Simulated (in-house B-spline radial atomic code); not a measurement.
Cm³⁺: [Rn] 5f7

Method: Dirac-Kohn-Sham HSE06, spherical fractional occupations, Fermi nucleus of rms radius 5.81532 fm. Calculated with a B-spline radial code for spherical atoms.

Z_r = [3n² - l(l+1)]/(2<r>); Z_e = n√(-2ε); the last column is Slater's effective charge. Values are occupation-weighted means over j. An effective charge above Z reflects the relativistic contraction of the inner shells.

```json
{"shell": "1s", "electrons": "2", "ε (eV)": "-128600", "<r> (bohr)": "0.01281", "Z_r": "117.11", "Z_e": "97.22", "Slater": "95.70"}
{"shell": "2s", "electrons": "2", "ε (eV)": "-24486", "<r> (bohr)": "0.0529", "Z_r": "113.43", "Z_e": "84.85", "Slater": "91.85"}
{"shell": "2p", "electrons": "6", "ε (eV)": "-20502", "<r> (bohr)": "0.04975", "Z_r": "100.51", "Z_e": "77.64", "Slater": "91.85"}
{"shell": "3s", "electrons": "2", "ε (eV)": "-6308.9", "<r> (bohr)": "0.1379", "Z_r": "97.87", "Z_e": "64.60", "Slater": "84.75"}
{"shell": "3p", "electrons": "6", "ε (eV)": "-5190.5", "<r> (bohr)": "0.1421", "Z_r": "87.96", "Z_e": "58.60", "Slater": "84.75"}
{"shell": "3d", "electrons": "10", "ε (eV)": "-4088.9", "<r> (bohr)": "0.1312", "Z_r": "80.04", "Z_e": "52.01", "Slater": "74.85"}
{"shell": "4s", "electrons": "2", "ε (eV)": "-1680.1", "<r> (bohr)": "0.2986", "Z_r": "80.37", "Z_e": "44.45", "Slater": "68.25"}
{"shell": "4p", "electrons": "6", "ε (eV)": "-1307.9", "<r> (bohr)": "0.3209", "Z_r": "71.67", "Z_e": "39.22", "Slater": "68.25"}
{"shell": "4d", "electrons": "10", "ε (eV)": "-898.61", "<r> (bohr)": "0.3349", "Z_r": "62.70", "Z_e": "32.51", "Slater": "56.85"}
{"shell": "4f", "electrons": "14", "ε (eV)": "-502.15", "<r> (bohr)": "0.3278", "Z_r": "54.91", "Z_e": "24.30", "Slater": "45.45"}
{"shell": "5s", "electrons": "2", "ε (eV)": "-405.28", "<r> (bohr)": "0.6153", "Z_r": "60.95", "Z_e": "27.29", "Slater": "38.35"}
{"shell": "5p", "electrons": "6", "ε (eV)": "-285.43", "<r> (bohr)": "0.6888", "Z_r": "52.99", "Z_e": "22.90", "Slater": "38.35"}
{"shell": "5d", "electrons": "10", "ε (eV)": "-149.28", "<r> (bohr)": "0.8065", "Z_r": "42.78", "Z_e": "16.56", "Slater": "24.85"}
{"shell": "6s", "electrons": "2", "ε (eV)": "-82.447", "<r> (bohr)": "1.348", "Z_r": "40.06", "Z_e": "14.77", "Slater": "12.30"}
{"shell": "6p", "electrons": "6", "ε (eV)": "-52.323", "<r> (bohr)": "1.638", "Z_r": "32.35", "Z_e": "11.77", "Slater": "12.30"}
{"shell": "5f", "electrons": "7", "ε (eV)": "-30.315", "<r> (bohr)": "1.21", "Z_r": "26.03", "Z_e": "7.46", "Slater": "15.90"}
```

The least bound orbital is 5f7/2 at -29.71 eV, while the most diffuse is 6p3/2 (<r> = 1.713 bohr against 1.224 bohr): energy order and size order differ.

Spin-orbit splittings of the orbital energies (j = l + 1/2 above j = l - 1/2 when positive): 2p 4740 eV, 3p 1107 eV, 3d 218.6 eV, 4p 295.7 eV, 4d 53.68 eV, 4f 14.45 eV, 5p 73.38 eV, 5d 11.05 eV, 6p 12.52 eV, 5f 1.399 eV.

For the 1s electron the small component carries 14.1 % of the norm, the zero-frequency Breit interaction raises the level by 594.1 eV, self-energy by 417.6 eV, and vacuum polarisation lowers it by 111.1 eV.

The density falls to 0.001 bohr⁻³ at 3.462 bohr; Σ<r²> = 50.404 bohr² gives, by the non-relativistic formula and without the paramagnetism of open shells, a Langevin diamagnetic susceptibility of -39.92×10⁻⁶ cm³/mol.

Caution: exact exchange at fractional occupations of open shells leaves self-interaction of up to several eV.

Cost: the run behind this took 10 s of wall time on one thread (processor not recorded).
